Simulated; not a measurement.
An input meant for TcC6O5F3⁺, that is Tc(CF3)(CO)5 with one electron fewer (charge 1, doublet; atoms displaced at random, 0.03 Å in each coordinate; with a point charge).

```yaml
crystal:
  periodic: [false, false, false]
  atoms:
    - {symbol: Tc, position_ang: [0.032385, 0.071083, -0.479289]}
    - {symbol: C, position_ang: [-0.010669, -0.035489, 1.749247]}
    - {symbol: F, position_ang: [-0.570340, -1.130595, 2.275109]}
    - {symbol: F, position_ang: [-0.803731, 1.051235, 2.251592]}
    - {symbol: F, position_ang: [1.212256, 0.066584, 2.372961]}
    - {symbol: C, position_ang: [0.049874, 0.076779, -2.415677]}
    - {symbol: O, position_ang: [0.024382, 0.038171, -3.543576]}
    - {symbol: C, position_ang: [1.946378, -0.041412, -0.346440]}
    - {symbol: O, position_ang: [3.169099, 0.023515, -0.305706]}
    - {symbol: C, position_ang: [-1.951695, 0.001770, -0.293708]}
    - {symbol: O, position_ang: [-3.092213, -0.055381, -0.132042]}
    - {symbol: C, position_ang: [0.035101, 1.977123, -0.343913]}
    - {symbol: O, position_ang: [0.015347, 3.097143, -0.251612]}
    - {symbol: C, position_ang: [-0.034483, -2.001741, -0.352396]}
    - {symbol: O, position_ang: [0.079448, -3.129308, -0.270308]}
basis:
  gaussian: {orbitals: STO-3G, point_charges: [{charge: 2.00, position_ang: [8.138, 0.109, -0.211]}]}
total_charge: 1
magnetization: {spin_polarized: true, initial_magnetization: 1}
hamiltonian: {xc: {name: HF}}
correlation: {active_space: {window: {electrons: 2, orbitals: 1}}}
scf: {lower_state_search: full}
output: {forces: true}
```

```sh
$ dft run in.yaml --threads 4 --pin off --events-out ev --progress --plain --max-ram 9574MiB
```

Output, abridged:

```
Error: invalid value for `correlation.active_space`: it starts from restricted Hartree–Fock orbitals; set hamiltonian.xc: hf without magnetization.spin_polarized
```

Time and hardware: the calculation behind this (15 atoms in its input) lasted 0.06 s of wall time on 4 threads of Intel Xeon at 2.5 GHz. The host was shared, so the time is rough. The program was a development build.
